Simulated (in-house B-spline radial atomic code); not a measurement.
Configurations of Fm2+, with energies counted from [Rn] (5f5/2)6 (5f7/2)6. Method: Dirac-Hartree-Fock, average of each configuration as written, Fermi nucleus of rms radius 5.88517 fm. Calculated with an all-electron radial atomic-structure program (B-spline basis). Energies include first-order Breit, QED and recoil terms.

Occupations are held fixed; configurations that lie above the ionisation limit could autoionise.

```csv
configuration,E - E(ref) (eV),highest orbital,its <r> (bohr)
[Rn] (5f5/2)4 (5f7/2)8,3.4731,5f7/2,1.107
[Xe] 4f14 5d10 (5f5/2)5 (5f7/2)7 6s2 (6p1/2)2 (6p3/2)3 (7g9/2)1,40.588,7g9/2,21.12
[Xe] 4f14 5d10 (5f5/2)5 (5f7/2)7 6s2 (6p1/2)1 (6p3/2)4 (7d5/2)1,49.878,7d5/2,6.264
[Xe] 4f14 (5d3/2)4 (5d5/2)5 (5f5/2)5 (5f7/2)7 6s2 6p6 (7g7/2)1,159.17,7g7/2,21.13
[Xe] 4f14 (5d3/2)3 (5d5/2)6 (5f5/2)4 (5f7/2)8 6s2 6p6 (10f7/2)1,173.75,10f7/2,30.17
[Xe] (4f5/2)6 (4f7/2)7 5d10 (5f5/2)4 (5f7/2)8 6s2 6p6 (7g9/2)1,594.51,7g9/2,21.13
```

Q: Order these further configurations by energy, lowest first.
A. [Rn] (5f5/2)4 (5f7/2)7 7s1
B. [Rn] (5f5/2)5 (5f7/2)7
C. [Xe] 4f14 5d10 (5f5/2)4 (5f7/2)8 6s2 (6p1/2)1 (6p3/2)4 8s1
D. [Xe] 4f14 (5d3/2)4 (5d5/2)5 (5f5/2)4 (5f7/2)8 6s2 6p6 (10g9/2)1
E. [Xe] 4f14 5d10 (5f5/2)4 (5f7/2)8 6s2 (6p1/2)2 (6p3/2)3 (10f7/2)1

A: B (2.0538 eV), A (6.6562 eV), E (42.759 eV), C (49.885 eV), D (163.01 eV).

Q: How far above the reference does [Xe] 4f14 (5d3/2)3 (5d5/2)6 (5f5/2)4 (5f7/2)8 6s2 6p6 (10d5/2)1 lie?

A: 173.01 eV; its least bound orbital is 10d5/2 with <r> = 22.24 bohr.

Time and hardware: 13 timed runs behind this took 2 to 7.6 s of wall time each (median 4.2 s), on one thread (processor not recorded).
